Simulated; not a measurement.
C₂H, doublet (typed; the unrestricted solution is spin-contaminated), at a GFN2-xTB geometry.

Here is a job for the program.
Input:
```yaml
crystal:
  periodic: [false, false, false]
  atoms:
    - {symbol: C, position_ang: [-0.00000000, -0.00000000, -0.46866096]}
    - {symbol: C, position_ang: [0.00000000, 0.00000000, 0.72327087]}
    - {symbol: H, position_ang: [-0.00000000, -0.00000000, -1.52765945]}
basis:
  gaussian:
    orbitals: 6-31G__.json
magnetization: {spin_polarized: true, initial_magnetization: 1}
correlation: {method: ccsd_t}
```
The basis file holds 6-31G** in the JSON format of the Basis Set Exchange.

**Question.** Predict the SCF-reference <S^2> from CCSD(T)/6-31G** run with an electronic-structure code.

**Answer.** 1.105

**Question.** Give the total energy at the level CCSD(T)/6-31G**.

**Answer.** -76.3960 Eh

**Question.** Give the MP2 correlation energy at the level CCSD(T)/6-31G**.

**Answer.** -0.1998 Eh

**Question.** Estimate the T1 diagnostic that CCSD(T)/6-31G** returns for this input.

**Answer.** 0.060
